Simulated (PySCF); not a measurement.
Removing an electron from `O=Cc1cc(Cl)pcp1`

C₅H₃ClOP₂.
Bonds: O1–C2 (double), C2–C3, C3–C4 (aromatic), C4–C5 (aromatic), C5–Cl6, C5–P7 (aromatic), P7–C8 (aromatic), C8–P9 (aromatic), C3–P9 (aromatic). Hydrogens: H10 on C2; H11 on C4; H12 on C8.

Level: B3LYP/def2-SVPD (PySCF). Frontier orbitals with their largest atomic shares (Löwdin; up to four atoms above 4 %):

| orbital | ε (eV) | main atoms |
| --- | --- | --- |
| HOMO−3 | -8.21 | C8 29 %, C4 16 %, P7 16 %, C3 12 % |
| HOMO−2 | -8.00 | P9 32 %, P7 30 %, C8 10 %, O1 6 % |
| HOMO−1 | -7.69 | O1 55 %, C2 12 %, C3 10 %, P9 7 % |
| HOMO | -7.41 | ? |
| LUMO | -3.40 | P7 24 %, C3 13 %, P9 12 %, C8 11 % |
| LUMO+1 | -2.61 | P9 26 %, C8 22 %, C5 14 %, C4 13 % |
| LUMO+2 | -0.88 | C2 27 %, O1 18 %, P7 15 %, C5 11 % |

**Question.** What vertical ionisation energy does ΔSCF give, and how far is −ε(HOMO) from it?

**Answer.** ΔSCF: 9.23 eV (891 kJ/mol; threshold wavelength 134 nm); ⟨S²⟩ of the doublet left behind is 0.763, against 0.75 for a pure doublet. −ε(HOMO) is 7.41 eV, 1.82 eV below it. For the exact functional −ε(HOMO) would equal the first vertical ionisation energy; B3LYP (global hybrid, 20 % exact exchange) falls short of its own ΔSCF value by 20 %.

**Question.** On which atoms does the HOMO lie?

**Answer.** Cl6 (aryl chlorine) 22 %, C5 (aromatic C–Cl carbon) 18 %, P9 (phosphorus bonded to 2 C) 17 %, P7 (phosphorus bonded to 2 C) 12 %, so no atom holds as much as 40 %. The HOMO−1 lies 0.28 eV lower.

**Question.** And the vertical electron affinity, the fundamental gap, Mulliken's electronegativity and the hardness (with the factor ½)?

**Answer.** EA = 1.65 eV by ΔSCF (−ε(LUMO) = 3.40 eV). IE − EA = 7.58 eV against an orbital gap of 4.01 eV; (IE + EA)/2 = 5.44 eV; (IE − EA)/2 = 3.79 eV.

**Question.** With α = 130.1 au, estimate the like-pair dispersion coefficient by London's formula C6 = (3/4)α²I.

**Answer.** I = 0.3393 Eh, so C6 ≈ 4310 au; the Casimir–Polder integral at the same level gives 5280 au, 1.23 times as much.

**Question.** Shift the occupied levels rigidly so that −ε(HOMO) equals the ΔSCF value. What binding energies result?

**Answer.** The shift is +1.82 eV: HOMO 9.23, HOMO−1 9.51, HOMO−2 9.82, HOMO−3 10.03 eV. A rigid shift is only a rough guide to the deeper ionisations.

**Question.** The lowest singlet excitation (vertical TDDFT, same level) lies at 3.14 eV. How far is it below IE − EA?

**Answer.** IE − EA = 7.58 eV, so by 4.44 eV.

The structure is a single PBE0-D3(BJ)/def2-SVP conformer in the gas phase; no vibrational or solvent corrections.

These values come from a run that also computed excited states and ΔSCF ions. The run took 9.1 min wall on one thread, Arm Neoverse N1 (aarch64), shared host with 64 logical CPUs at a one-minute load of 51, and the process peaked at 0.89 GiB of memory.

The values belong to the conformer `[O:1]=[CH:2][c:3]1[cH:4][c:5]([Cl:6])[p:7][cH:8][p:9]1`: O1–C2–C3–C4 0°.
